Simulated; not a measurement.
# 1,1-elimination that frees a divalent centre

Start structure (GeSiH4F2, closed shell), relaxed at PBE0-D4/def2-TZVP:

Si1  (-0.853, -0.871, 0.317)
Ge2  (0.757, 0.737, -0.401)
H3  (1.234, 0.832, -1.859)
F4  (0.176, 2.317, 0.020)
F5  (2.187, 0.544, 0.562)
H6  (-1.072, -0.687, 1.771)
H7  (-2.109, -0.645, -0.440)
H8  (-0.320, -2.226, 0.030)
(Å)

The step: GeSiH₄F₂ ([F][GeH]([F])[SiH3]) → GeF₂ + SiH₄; bonds formed: Si1–H3; bonds broken: Si1–Ge2, Ge2–H3. Computed with an electronic-structure code (basis: def2-TZVPP and def2-QZVPP); correlated methods freeze the cores. Filled d shells of the heavier atoms are correlated. The def2 sets are not built for correlating such inner shells, so the correlated values are less sure here. Extrapolation: Hartree–Fock as exp(−7.88 √X), correlation as X^−2.97. Energies below are by CCSD(T) at an estimated basis limit (MP2 extrapolated from triple and quadruple zeta, plus CCSD(T) − MP2 in triple zeta).

(1) What are the electronic barrier and the energy of the step, from the start structure to the end structure? (An estimate is asked for; the value comes from the calculation.)

T1 diagnostic: at most 0.015.

Results:

(1) By the calculation: Barrier 2.084 eV; step energy 0.342 eV (uphill); reverse barrier, their difference, 1.742 eV. Barrier and step energy count from the start structure, the reverse barrier from the end structure.

The saddle point: One imaginary mode of 428i cm⁻¹.
```json
{"pair": "Si1–H3", "start (Å)": "3.46", "saddle (Å)": "1.83", "end (Å)": "1.51"}
{"pair": "Si1–Ge2", "start (Å)": "2.39", "saddle (Å)": "2.39", "end (Å)": "3.47"}
{"pair": "Ge2–H3", "start (Å)": "1.54", "saddle (Å)": "1.77", "end (Å)": "2.34"}
```

Zero-point energy (harmonic, PBE0-D4): ZPE is 1.019 eV at the start and 0.979 eV at the saddle, so the barrier goes from 2.084 to 2.043 eV.

Losses and insertions of silylenes and their heavier kin drive the gas-phase chemistry of silicon and germanium vapour deposition.

Labels in which every atom is bracketed show which atoms are joined, not bond orders.

For scale, one of the runs: CCSD(T)/def2-TZVPP, 208 basis functions, launched by `dft run in.yaml --threads 4 --pin off --events-out ev --progress --plain --max-ram 9574MiB`. Time: 110 s of wall clock on 4 CPU threads of an Arm Neoverse V1; the host was shared. Peak host memory: 2.9 GiB.
